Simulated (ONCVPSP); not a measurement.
How hard is this Lu ONCV potential?

ONCVPSP 4.0.1 input, shortened (lines: element, Z, core and valence counts, functional; n l f; lmax; l rc ep ncon nbas qcut; lloc lpopt rc5 dvloc0; l nproj debl; icmod fcfact rcfact), LDA (Perdew-Zunger), fully relativistic:

```
  Lu 71.00    9    5        3      upf
    1    0    2.00
    2    0    2.00
    2    1    6.00
    3    0    2.00
    3    1    6.00
    3    2   10.00
    4    0    2.00
    4    1    6.00
    4    2   10.00
    4    3   14.00
    5    0    2.00
    5    1    6.00
    5    2    2.00
    6    0    1.00
    3
    0    2.25    0.00    3    7    4.40
    1    2.30    0.00    4    8    5.00
    2    3.60    0.00    4    9    3.70
    3    1.05    0.00    4    7   19.70
    4    5    0.70    3.00
    0    2    2.10
    1    2    1.10
    2    2    2.70
    3    2    2.10
    0    0.00    0.00
```

Open shells are filled in proportion to 2j + 1.

For each optimised wave give the share of its norm inside rc, the residual kinetic energy above qcut (Ha) and the cutoffs (Ha) for errors of 10, 1, 0.1 and 0.01 mHa per electron.

```
               wave  norm inside rc  residual KE  10 mHa  1 mHa  0.1 mHa  0.01 mHa
                 5s           0.986      2.1e-06     4.2    5.7      6.8       7.9
                 6s           0.111      3.2e-05     3.1    4.4      7.0      22.6
           5p j=3/2           0.935      5.8e-06     6.9    9.0     10.6      12.1
p projector 2 j=3/2           0.067      1.9e-06     5.2    7.4      9.2      11.0
           5p j=1/2           0.963      3.3e-05     7.9    9.9     11.6      21.9
p projector 2 j=1/2           0.078      5.8e-06     6.0    8.5     10.4      12.1
           5d j=5/2           0.677      1.8e-05     4.0    5.2      6.2       9.2
d projector 2 j=5/2           0.210      5.2e-03     6.5   16.9     29.6      37.8
           5d j=3/2           0.723      2.3e-05     4.2    5.3      6.4      10.6
d projector 2 j=3/2           0.213      5.9e-03     6.7   18.6     29.9      38.4
           4f j=7/2           0.829      3.6e-06   121.2  138.4    152.4     166.2
f projector 2 j=7/2           0.077      1.1e-08   112.0  133.6    151.4     165.9
           4f j=5/2           0.840      1.9e-06   124.4  142.5    157.7     171.4
f projector 2 j=5/2           0.074      2.2e-08   113.9  135.8    153.9     167.9
```

The occupied waves need 142 Ha and 158 Ha for 1 and 0.1 mHa. Note: ghosts flagged at negative energy: s at -364.9 eV, p3/2 at -99.3 eV, p1/2 at -27.4 eV; GHOST(+) flagged for d5/2 at 38.1 eV, d3/2 at 45.2 eV. A true bound ghost makes a file unfit for plane-wave use. 1 of 4 tests not solved or not reliable.

Time and hardware: the ONCVPSP run behind this took 9.5 s of wall time on one thread (processor not recorded).
